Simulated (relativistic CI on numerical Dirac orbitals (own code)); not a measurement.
Computed by Dirac-Coulomb-Breit CI, separate exchange-only KLI orbitals for each configuration, model QED (radiative potential, 1s self-energy scaled to tabulated hydrogen-like ionisation energies), unscaled Slater integrals (own radial code, finite nucleus).

Configurations in the expansion (outside the closed core [Ar] 3d10): 4s²4p⁶, 4s²4p⁵4d, 4s²4p⁵4f, 4s4p⁶4d, 4s4p⁶4f, 4s²4p⁵5s, 4p⁶4d4f, 4s²4p⁵5p, 4s²4p⁵5d, 4s4p⁶5s, 4s²4p⁵5f, 4s4p⁶5p, 4s²4p⁵5g, 4p⁶4f5s, 4s4p⁶5d, 4s²4p⁵6s, 4s4p⁶5f, 4s²4p⁵6p, 4s4p⁶5g, 4s²4p⁵6d, 4s²4p⁵6f, 4p⁶4d², 4p⁵4d³, 4p⁵4d²4f, 4p⁵4d²5s, 4p⁵4d²5p, 4p⁶4f², 4p⁵4d4f², 4p⁵4f³, 4p⁵4f²5s, 4p⁵4f²5p, 4p⁶4d5s, 4p⁵4d4f5s, 4p⁵4d5s², 4p⁵4d5s5p. Double excitations out of closed p, d and f shells are left out; levels of such configurations are missing from the list, as are those of other unlisted configurations, and high levels can miss mixing partners. These lack a partner that the ground configuration has and come out too high: 4s²4p⁵5d, 4s²4p⁵5f, 4s²4p⁵5g, 4s²4p⁵6s, 4s²4p⁵6p.

At this charge energies of transitions that change n are usually good to better than 1 %, and those within a shell (Δn = 0) to a few per cent.

Outline of the computed level scheme of Cf LXIII. Lowest level of each configuration: 4s²4p⁶ ¹S0 at 0.00 eV; 4s²4p⁵4d ³P°0 at 236.64 eV; 4s²4p⁵4f ³D1 at 615.18 eV; 4s4p⁶4d ³D1 at 867.25 eV; 4s4p⁶4f ³F°2 at 1243.63 eV; 4s²4p⁵5s ³P°2 at 1442.02 eV; 4s²4p⁵5p ³P1 at 1527.04 eV; 4p⁶4d² ³F2 at 1739.94 eV.

Some strong electric-dipole decays among the lowest 45 levels: 4s²4p⁵5s ¹P°1 → 4s²4p⁶ ¹S0 (2.3e+13 s⁻¹); 4s²4p⁵4d ³D°1 → 4s²4p⁶ ¹S0 (1.4e+13 s⁻¹); 4s²4p⁵5p ³D2 → 4s²4p⁵4d ³F°3 (1.3e+13 s⁻¹); 4s²4p⁵5p ³D3 → 4s²4p⁵4d ³F°4 (8.9e+12 s⁻¹); 4s4p⁶4d ³D2 → 4s²4p⁵4d ³F°3 (8.5e+12 s⁻¹); 4s4p⁶4f ³F°3 → 4s²4p⁵4f ³G4 (7.9e+12 s⁻¹); 4s4p⁶4f ³F°4 → 4s²4p⁵4f ³G5 (7.8e+12 s⁻¹); 4s²4p⁵5p ³P1 → 4s²4p⁵4d ³D°2 (7.7e+12 s⁻¹).

LS names give the leading component of a level, which can be under half, so a name can repeat, a term be missing and a line seem to break the LS rules.

Cost: the run behind this took 3.7 s of wall time on one thread of Arm Neoverse V2. The host was shared with other jobs, which can slow a run.
